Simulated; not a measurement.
Input (wB97X-V/def2-TZVPD):

Input:
```yaml
crystal:
  periodic: [false, false, false]
  atoms:
    - {symbol: B, position_ang: [-1.14843013, -0.20711146, -0.57074051]}
    - {symbol: H, position_ang: [-2.11309867, -0.00850657, 0.29779315]}
    - {symbol: H, position_ang: [-1.98906154, 0.74003706, -0.22342433]}
    - {symbol: H, position_ang: [-1.35046174, -0.84431374, -1.53393370]}
    - {symbol: O, position_ang: [1.23993208, 0.13546234, 0.48961728]}
    - {symbol: C, position_ang: [0.21255265, 0.01077363, 0.06605486]}
basis:
  gaussian:
    orbitals: def2-TZVPD
hamiltonian:
  xc: {name: wB97X-V}
total_charge: 1
magnetization: {spin_polarized: true, initial_magnetization: 1}
output: {forces: true}
```

End of the output:

```
mean field evaluation 2: about -3782.4630 eV, gradient 6.7e1 eV
mean field evaluation 4: about -3798.2422 eV, gradient 2.3e0 eV
mean field evaluation 8: about -3798.2975 eV, gradient 7.7e-2 eV
mean field evaluation 16: about -3798.2980 eV, gradient 8.0e-4 eV
mean field -3798.29797446 eV, -139.5848759826 hartree, gradient 8.9e-6 eV, S^2 0.753931; 0 other end points of the search recorded, 0 dependent functions left out
the calculation of the forces begins
reference -3798.29797359 eV, -139.5848759506 hartree; 11, 10 occupied and 130, 131 virtual orbitals, 676 factors
Total energy: -3798.29797359 eV, -139.5848759506 hartree
Atom 0 at    -1.148430    -0.207111    -0.570741 Å, force    -0.272851    -0.014679    -0.086013 eV/Å
Atom 1 at    -2.113099    -0.008507     0.297793 Å, force     0.013815    -0.032552     0.042587 eV/Å
Atom 2 at    -1.989062     0.740037    -0.223424 Å, force     0.026945     0.046686    -0.012588 eV/Å
Atom 3 at    -1.350462    -0.844314    -1.533934 Å, force    -0.007276    -0.053593    -0.078699 eV/Å
Atom 4 at     1.239932     0.135462     0.489617 Å, force    -0.169387    -0.012390    -0.058104 eV/Å
Atom 5 at     0.212553     0.010774     0.066055 Å, force     0.408753     0.066528     0.192818 eV/Å
Dipole moment:    -0.891903     0.111004    -0.052833 e Å
```
